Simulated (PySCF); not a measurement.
Compound: C₃H₇FSi.
SMILES with atom numbers: `[CH2:1]=[CH:2][CH2:3][SiH2:4][F:5]` (hydrogens: H6, H7 on C1; H8 on C2; H9, H10 on C3; H11, H12 on Si4)

Computed by this run: PBE0-D3(BJ)/def2-SVP geometry optimisation, gas phase in PySCF; density fitting, grid level 1; the optimiser is geomeTRIC in internal coordinates, started from a GFN2-xTB structure with every atom displaced at random (about 0.01 Å).

The end geometry, which sets the zero of energy:
```
atom  x, y, z in Å
C1      2.1540    0.4091   -0.2568
C2      1.3802    0.0115    0.7576
C3      0.1559   -0.8381    0.6306
Si4    -1.3167    0.2987    0.3873
F5     -2.6964   -0.5690    0.4135
H6      1.9656    0.0830   -1.2852
H7      3.0111    1.0663   -0.0925
H8      1.6134    0.3746    1.7663
H9     -0.0085   -1.4577    1.5268
H10     0.2164   -1.5154   -0.2369
H11    -1.2262    0.9705   -0.9387
H12    -1.3890    1.3051    1.4843
```

Question: These geometries come from the run, each turned onto the end geometry. Order them by energy, lowest first.
A.
```
atom  x, y, z in Å
C1      2.3160    0.2485   -0.2512
C2      1.3847    0.1102    0.6943
C3      0.1400   -0.7194    0.5613
Si4    -1.3811    0.3555    0.4486
F5     -2.6568   -0.6838    0.3299
H6      2.1960   -0.2198   -1.2096
H7      3.1710    0.8927   -0.1231
H8      1.5224    0.6321    1.6388
H9      0.0749   -1.3690    1.4570
H10     0.2324   -1.3534   -0.3050
H11    -1.4716    1.1350   -0.7587
H12    -1.6683    1.1099    1.6739
```
B.
```
atom  x, y, z in Å
C1      2.2524    0.3201   -0.2551
C2      1.3797    0.0823    0.7276
C3      0.1573   -0.7646    0.5837
Si4    -1.3801    0.3022    0.4312
F5     -2.6925   -0.6621    0.3986
H6      2.1325   -0.1379   -1.2425
H7      3.1161    0.9726   -0.1070
H8      1.5327    0.5644    1.7020
H9      0.0255   -1.4267    1.4573
H10     0.2165   -1.4106   -0.3082
H11    -1.3592    1.0860   -0.8352
H12    -1.5211    1.2130    1.6039
```
C.
```
atom  x, y, z in Å
C1      2.2573    0.3196   -0.2533
C2      1.3703    0.0985    0.7111
C3      0.1424   -0.7351    0.5770
Si4    -1.4290    0.2767    0.4251
F5     -2.7196   -0.7037    0.4238
H6      2.1455   -0.1366   -1.2450
H7      3.1428    0.9453   -0.0903
H8      1.5235    0.5834    1.6852
H9      0.0169   -1.3944    1.4525
H10     0.2059   -1.3882   -0.3152
H11    -1.3118    1.0894   -0.8196
H12    -1.4844    1.1837    1.6050
```
D.
```
atom  x, y, z in Å
C1      2.2322    0.3431   -0.2578
C2      1.3696    0.0634    0.7231
C3      0.1529   -0.7937    0.5930
Si4    -1.3646    0.2995    0.4253
F5     -2.7057   -0.6274    0.4164
H6      2.1294   -0.0897   -1.2585
H7      3.0799    1.0122   -0.0910
H8      1.5244    0.5315    1.7038
H9      0.0196   -1.4431    1.4748
H10     0.2094   -1.4439   -0.2956
H11    -1.3233    1.0517   -0.8592
H12    -1.4641    1.2350    1.5817
```

Answer: D (0.003 eV), B (0.008 eV), C (0.054 eV), A (0.153 eV).

In the order of the answer:

| step | E above end (eV) | largest force (eV/Å) | rms force component (eV/Å) | rms distance from end (Å) | rms bond change (Å) | bond most changed (Å) |
| --- | --- | --- | --- | --- | --- | --- |
| 6 | 0.003 | 0.03 | 0.009 | 0.123 | 0.001 | C2–C3 -0.002 |
| 3 | 0.008 | 0.13 | 0.034 | 0.157 | 0.001 | C3–H9 +0.002 |
| 1 | 0.054 | 0.97 | 0.234 | 0.172 | 0.005 | Si4–F5 -0.009 |
| 0 | 0.153 | 1.97 | 0.530 | 0.248 | 0.021 | Si4–H11 -0.049 |

The cost below is that of the whole optimisation. Hardware: one thread of an Arm Neoverse V1 (shared host). Cost: 54 s, 0.46 GiB resident at most.
